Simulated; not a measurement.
`OBCCO` + `N#CO` → `N#COBO` + `CCO`  (ligand exchange at a B–C bond)

Gas-phase electronic energies from the program, PBE0-D4/def2-TZVP geometries. CCSD(T)/CBS adds triple-zeta CCSD(T) − MP2 to the extrapolated MP2 energy (def2 sets, frozen cores). This one scheme is used for every species. DFT in def2-TZVPP. Each species was taken in one conformer, which may not be the lowest.

```json
{"level": "ωB97M-V", "ΔE (kJ/mol)": "-123.7"}
{"level": "r2SCAN", "ΔE (kJ/mol)": "-127.3"}
{"level": "PBE0", "ΔE (kJ/mol)": "-122.0"}
{"level": "CCSD/CBS(def2)", "ΔE (kJ/mol)": "-126.3"}
```

Problem. What does CCSD(T)/CBS give? (Best estimate.)

Solution. The calculation gave: -124.9 kJ/mol. The listed levels differ from it by 1.2, -2.4, 2.9, -1.4 kJ/mol.

Largest T1 diagnostic among the species: 0.015.

In def2-TZVPP, CCSD(T) changes the Hartree–Fock value by +16.1 kJ/mol (the triples alone add +1.4 kJ/mol) and MP2 changes it by +14.8 kJ/mol.

CCSD(T)/CBS has its own doubt, a few kJ/mol and more with outer-core shells, so smaller differences from it don't rank the levels.

Wall times of runs on species here (4 to 12 atoms): PBE0-D4/def2-TZVPP single point (4 runs), 2.2 to 2.6 s each on 2 to 4 threads; PBE0-D4/def2-TZVP vibrational analysis (3 runs), 22 to 87 s each on 2 threads. They ran on AMD EPYC 7R13 or Arm Neoverse V1 (where recorded). Some hosts were shared, so the times are rough. The program was a development build.
